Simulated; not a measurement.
`[SiH3]BCBr` + `FC(F)F` → `BCBr` + `FC(F)(F)[SiH3]` at 400 K and 1 bar (formal exchange of groups at a B–Si bond).

Computed with an electronic-structure code on PBE0-D4/def2-TZVP structures; ΔE is electronic, products minus reactants. CCSD(T)/CBS is the MP2 limit (def2-TZVPP, def2-QZVPP) plus CCSD(T) − MP2 in def2-TZVPP, frozen cores. This one scheme is used for every species. For Br outer-core shells are correlated without core-valence functions, which leaves a few kJ/mol of doubt a bond. Scalar relativity is left out up to krypton. Each species was taken in one conformer, which may not be the lowest. Close contacts that the SMILES don't draw, and that count in the energies: Br···B 2.29 Å in `[SiH3]BCBr`; Br···B 2.32 Å in `BCBr`.

```
         species  CCSD(T)/CBS energy (Eh)  H − E (kJ/mol)  S (J/(mol·K))
    `[SiH3]BCBr`              -2928.82955           201.9          373.3
        `FC(F)F`               -338.02896            84.0          275.7
          `BCBr`              -2638.55349           148.5          302.7
`FC(F)(F)[SiH3]`               -628.29609           130.4          343.4
```

H − E and S are ideal-gas, rigid-rotor, harmonic terms from PBE0-D4/def2-TZVP, for one conformer and one mirror image of each species. 1 Eh = 2625.50 kJ/mol, R = 8.31446 J/(mol·K).

Question: By hand: ΔE, ΔH, ΔS and ΔG.

Answer: ΔE = (-2638.55349) + (-628.29609) − (-2928.82955) − (-338.02896) = 0.00893 Eh = 23.4 kJ/mol. Δ(H − E) = 148.5 + 130.4 − 201.9 − 84.0 = -7.0, so ΔH = 16.4 kJ/mol. ΔS = 302.7 + 343.4 − 373.3 − 275.7 = -2.9 J/(mol·K). ΔG = 16.4 − 400 × (-2.9)/1000 = 17.6 kJ/mol.

Question: By hand: the equilibrium constant, and the temperature at which ΔG would vanish if ΔH and ΔS stayed fixed.

Answer: log₁₀ K = −ΔG/(RT ln 10) = -2.3. ΔH and −TΔS have one sign here, so there is no such temperature. One of them is within its doubt of zero, so this could turn.

The number of gas molecules stays the same, so ΔS is small and ΔH decides. A doubt of 5 kJ/mol in ΔE shifts log₁₀ K by 0.7 here. Other conformers and mirror images would add mixing entropy, several J/(mol·K) or more a flexible species. These are equilibria of isolated gas molecules and say nothing of rates. Largest T1 diagnostic: 0.013 (customary marks: 0.02 for closed shells, 0.045 for open ones).

Wall-clock times of runs on species here (5 to 10 atoms): PBE0-D4/def2-TZVPP single point (4 runs), 0.65 to 3.2 s each on 2 to 4 threads; PBE0-D4/def2-TZVP relaxation (4 runs), 3.8 to 24 s each on 2 to 4 threads; MP2/def2-QZVPP single point (3 runs), 6.5 to 22 s each on 2 to 4 threads; CCSD(T)/def2-TZVPP single point (4 runs), 4.3 s to 2.3 min each on 2 to 4 threads; CCSD(T)/def2-QZVPP single point, 44 s on 4 threads; PBE0-D4/def2-TZVP vibrational analysis (4 runs), 11 s to 2.1 min each on 2 to 4 threads. They ran on AMD EPYC 9R45 or Arm Neoverse V2 (where recorded). Some hosts were shared with other jobs. The program was a development build.
